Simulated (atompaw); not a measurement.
## Logarithmic derivatives: Ta, PAW (atompaw)

Ta (Z = 73), PAW, made with atompaw 4.2.0.5 (PBE, scalar-relativistic). Core [Kr] 4d10 4f14, reference 5s2 5p6 5d3 6s0 6p0 (charge +2). Waves: 5s (bound); 6s (bound, empty); 5p (bound); 6p (bound, empty); 5d (bound); 5d channel at -0.65 Ry. Local part: troulliermartins scheme with l = 3 at 1 Ry, radius 2.10 bohr. Core correction: smooth core density matched at 1.80 bohr. Augmentation charge: besselshape compensation charge, radius 1.90 bohr; PAW radius 2.45 bohr; waves and projectors: bloechl.

The phase is arctan(r·u′/u) with u = r·R(r), unwrapped; energies in Ry, scanned from -9 to 5 Ry. A pole is an energy at which the radial function vanishes at the test radius. The pseudo phase is shifted by a multiple of π to meet the all-electron one at the reference energy, and phase errors are pseudo minus all-electron; the curves can meet again beyond the range given. Levels narrower than the energy grid can be missing from the lists of poles.

Q: For each channel, where are the poles, and over which energies does the pseudopotential scatter like the atom?

A:

```json
{"channel": "s", "radius (bohr)": "2.46", "reference energy (Ry)": "-1.35", "poles, all-electron": "-6.45, 2.12", "poles, pseudo": "-6.45, 1.67", "unbroken range about the reference energy with phases within 0.05 rad": "below 2.2", "phase error 1 Ry above the reference energy (rad)": "-0.010"}
{"channel": "p", "radius (bohr)": "2.46", "reference energy (Ry)": "-0.92", "poles, all-electron": "-3.85, 4.05", "poles, pseudo": "-3.85, 3.71", "unbroken range about the reference energy with phases within 0.05 rad": "the whole range", "phase error 1 Ry above the reference energy (rad)": "-0.007"}
{"channel": "d", "radius (bohr)": "2.46", "reference energy (Ry)": "-1.35", "poles, all-electron": "-0.47", "poles, pseudo": "-0.47, 0.98", "unbroken range about the reference energy with phases within 0.05 rad": "below 0.6", "phase error 1 Ry above the reference energy (rad)": "-0.000"}
```

Phases in the d channel:

| E (Ry) | all-electron | pseudo |
| --- | --- | --- |
| -9.00 | 1.423 | 1.422 |
| -8.76 | 1.421 | 1.420 |
| -8.52 | 1.419 | 1.417 |
| -8.28 | 1.416 | 1.415 |
| -8.04 | 1.413 | 1.412 |
| -7.80 | 1.410 | 1.409 |
| -7.56 | 1.407 | 1.406 |
| -7.32 | 1.403 | 1.402 |
| -7.08 | 1.400 | 1.399 |
| -6.84 | 1.396 | 1.395 |
| -6.60 | 1.392 | 1.391 |
| -6.36 | 1.387 | 1.386 |
| -6.12 | 1.383 | 1.381 |
| -5.88 | 1.377 | 1.376 |
| -5.64 | 1.372 | 1.370 |
| -5.40 | 1.366 | 1.364 |
| -5.16 | 1.359 | 1.357 |
| -4.92 | 1.351 | 1.349 |
| -4.68 | 1.342 | 1.341 |
| -4.44 | 1.333 | 1.331 |
| -4.20 | 1.321 | 1.320 |
| -3.96 | 1.308 | 1.306 |
| -3.72 | 1.293 | 1.291 |
| -3.48 | 1.274 | 1.272 |
| -3.24 | 1.251 | 1.249 |
| -3.00 | 1.221 | 1.219 |
| -2.76 | 1.180 | 1.178 |
| -2.52 | 1.122 | 1.120 |
| -2.28 | 1.030 | 1.028 |
| -2.04 | 0.865 | 0.863 |
| -1.80 | 0.507 | 0.506 |
| -1.56 | -0.261 | -0.262 |
| -1.32 | -0.972 | -0.972 |
| -1.08 | -1.291 | -1.291 |
| -0.84 | -1.445 | -1.445 |
| -0.60 | -1.535 | -1.535 |
| -0.36 | -1.597 | -1.597 |
| -0.12 | -1.645 | -1.646 |
| 0.12 | -1.685 | -1.688 |
| 0.36 | -1.722 | -1.732 |
| 0.60 | -1.758 | -1.795 |
| 0.84 | -1.796 | -2.271 |
| 1.08 | -1.838 | -4.820 |
| 1.32 | -1.888 | -4.904 |
| 1.56 | -1.950 | -4.953 |
| 1.80 | -2.033 | -4.999 |
| 2.04 | -2.150 | -5.048 |
| 2.28 | -2.327 | -5.105 |
| 2.52 | -2.610 | -5.175 |
| 2.76 | -3.035 | -5.266 |
| 3.00 | -3.516 | -5.389 |
| 3.24 | -3.885 | -5.560 |
| 3.48 | -4.119 | -5.802 |
| 3.72 | -4.266 | -6.123 |
| 3.96 | -4.364 | -6.483 |
| 4.20 | -4.434 | -6.803 |
| 4.44 | -4.485 | -7.044 |
| 4.68 | -4.525 | -7.213 |
| 4.92 | -4.558 | -7.333 |

The atompaw run behind this took 12 s of wall time on one thread (processor not recorded).
